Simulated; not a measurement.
Reaction (substitution at a C–In bond): `[CH3][In]([F])[SeH]` + `[OH][Ti]([F])([Cl])[SeH]` → `C[O][Ti]([F])([Cl])[SeH]` + `[F][InH][SeH]`

Isolated molecules relaxed with PBE0-D4/def2-TZVP; ΔE leaves out vibrations. CBS: MP2 limit from def2 TZ/QZ plus the TZ coupled-cluster correction, frozen cores. def2 core potentials past Kr. For In, Se, Ti outer-core shells are correlated without core-valence functions, which leaves a few kJ/mol of doubt a bond. Scalar relativity is left out up to krypton. Each species was taken in one conformer, which may not be the lowest.

`[CH3][In]([F])[SeH]`:

Cartesian coordinates in Å:
```
C 1.582 0.311 0.039
In -0.521 -0.011 -0.033
F -1.608 1.556 -0.499
Se -2.059 -1.933 0.329
H 2.093 -0.564 0.435
H 1.936 0.521 -0.971
H 1.777 1.177 0.671
H -3.201 -1.058 0.030
```

`[OH][Ti]([F])([Cl])[SeH]`:

Cartesian coordinates in Å:
```
O 0.335 -0.218 -1.706
Ti -0.047 -0.347 -0.001
F 1.210 -1.129 0.927
Cl -1.943 -1.405 0.324
Se -0.232 1.948 0.716
H 1.013 -0.337 -2.372
H -0.337 1.488 2.112
```

`C[O][Ti]([F])([Cl])[SeH]`:

```xyz
10

C    -0.418    1.722    0.953
O    -0.192    0.488    0.340
Ti   -0.122   -1.054   -0.432
F    -0.499   -2.373    0.663
Cl   -1.486   -1.116   -2.158
Se    2.182   -1.203   -1.151
H    -1.111    2.310    0.347
H    -0.842    1.568    1.948
H     0.529    2.258    1.043
H     1.959   -2.602   -1.553
```

`[F][InH][SeH]`:

Z-matrix (Å, degrees):
```
In
F 1 1.954
Se 1 2.480 2 108.8
H 1 1.698 2 117.1 3 -180.0
H 3 1.470 1 89.6 2 0.0
```

```tsv
level	ΔE (kcal/mol)
MP2/def2-TZVPP	17.0
HF/def2-QZVPP	11.8
```

(1) What does CCSD(T)/CBS give? (An estimate is asked.)

Largest T1 diagnostic among the species: 0.023, so the coupled-cluster value is less sure than usual.

Results:

(1) The program gave: +16.4 kcal/mol. The listed levels differ from it by 0.6, -4.6 kcal/mol.

In def2-TZVPP, CCSD(T) changes the Hartree–Fock value by +3.5 kcal/mol (the triples alone add −0.1 kcal/mol) and MP2 changes it by +5.3 kcal/mol.

CCSD(T)/CBS has its own doubt, a few kJ/mol and more with outer-core shells, so smaller differences from it don't rank the levels.

Wall-clock times of runs on species here (5 to 10 atoms): PBE0-D4/def2-TZVPP single point (4 runs), 3.1 to 7.5 s each on 2 to 4 threads, plus one NVIDIA H100 GPU for one of the runs; MP2/def2-QZVPP single point (3 runs), 7.5 to 15 s each on 2 to 4 threads, plus one NVIDIA H100 GPU for 2 of the runs; CCSD(T)/def2-TZVPP single point (4 runs), 9 s to 2.7 min each on 2 to 4 threads, plus one NVIDIA H100 GPU for 3 of the runs; PBE0-D4/def2-TZVP vibrational analysis (2 runs), 1.9 min each on 2 to 4 threads. The processor was AMD EPYC 7R13 (where recorded). Some hosts and some GPUs were shared with other jobs. The program was a development build.
